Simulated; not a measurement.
Reactions of dichlorosilane (DCS) (`Cl[SiH2]Cl`).

Computed with an electronic-structure code on PBE0-D4/def2-TZVP structures; ΔE is electronic, products minus reactants. CBS: MP2 limit from def2 TZ/QZ plus the TZ coupled-cluster correction, frozen cores. This one scheme is used for every species, atoms too. Functionals use def2-TZVPP. B3LYP here is the variant with VWN-RPA as its local correlation; programs differ in this. Open shells (•) are unrestricted, without spin–orbit coupling. Spin–orbit coupling would lower the free atoms: a little for Cl, Si. Elements past krypton have def2 core potentials. For Ga, Sb, Sn outer-core shells are correlated without core-valence functions, so the limit isn't a true one: a few kJ/mol of doubt a bond, and 10 to 20 or more in all where bonds break to atoms. Scalar relativity is left out up to krypton. One conformer a species, not always the lowest.

```csv
reaction,PBE0-D4 (eV),r2SCAN-D4 (eV),B3LYP-D4 (eV),ωB97X-V (eV),CCSD(T)/CBS(def2) (eV)
`Cl[SiH2]Cl` → 2 Cl• + 2 H• + Si•,15.28,15.49,15.19,15.54,15.48
`Cl[SiH2]Cl` + `[OH][SnH3]` → `Cl[SiH2][O][SnH3]` + HCl,-0.28,-0.31,-0.37,-0.34,-0.38
`Cl[SiH2]Cl` → HCl + `[SiH]Cl`,3.10,3.20,2.93,3.14,3.03
`Cl[SiH2]Cl` + PH₃ → `P[SiH2]Cl` + HCl,0.73,0.79,0.80,0.81,0.79
`Cl[SiH2]Cl` + `C[O][GaH][CH3]` → `CO[SiH](Cl)Cl` + `[CH3][GaH2]`,-0.47,-0.46,-0.47,-0.48,-0.45
`Cl[SiH2]Cl` + `C[CH2][Al]([OH])[Cl]` → `CC[SiH](Cl)Cl` + `[OH][AlH][Cl]`,-0.17,-0.16,-0.16,-0.18,-0.16
`Cl[SiH2]Cl` + `C[SiH2][S][SbH2]` → `C[SiH2]S[SiH](Cl)Cl` + `[SbH3]`,-0.29,-0.28,-0.25,-0.27,-0.20
`Cl[SiH2]Cl` + `CC(C)N[Si](Cl)(Cl)Cl` → `Cl[SiH2]N[Si](Cl)(Cl)Cl` + `CC(C)Cl`,0.25,0.23,0.20,0.24,0.20
`Cl[SiH2]Cl` → Cl₂ + `[SiH2]`,6.27,6.45,6.04,6.30,6.20
`Cl[SiH2]Cl` + `BNC` → `BN(C)[SiH2]Cl` + HCl,0.55,0.56,0.51,0.52,0.48
```

Largest T1 diagnostic: 0.014, for `[SiH2]`.

Wall times of runs on species here (2 to 16 atoms): PBE0-D4/def2-TZVPP single point (23 runs), 0.2 to 13 s each on 2 to 4 threads, plus one NVIDIA H100 GPU for 3 of the runs; PBE0-D4/def2-TZVP vibrational analysis (18 runs), 0.9 s to 3.4 min each on 2 to 4 threads, plus one NVIDIA H100 GPU for one of the runs. They ran on various AMD EPYC, Arm Neoverse and Intel Xeon processors (where recorded). Some hosts and some GPUs were shared, and the program was a development build.
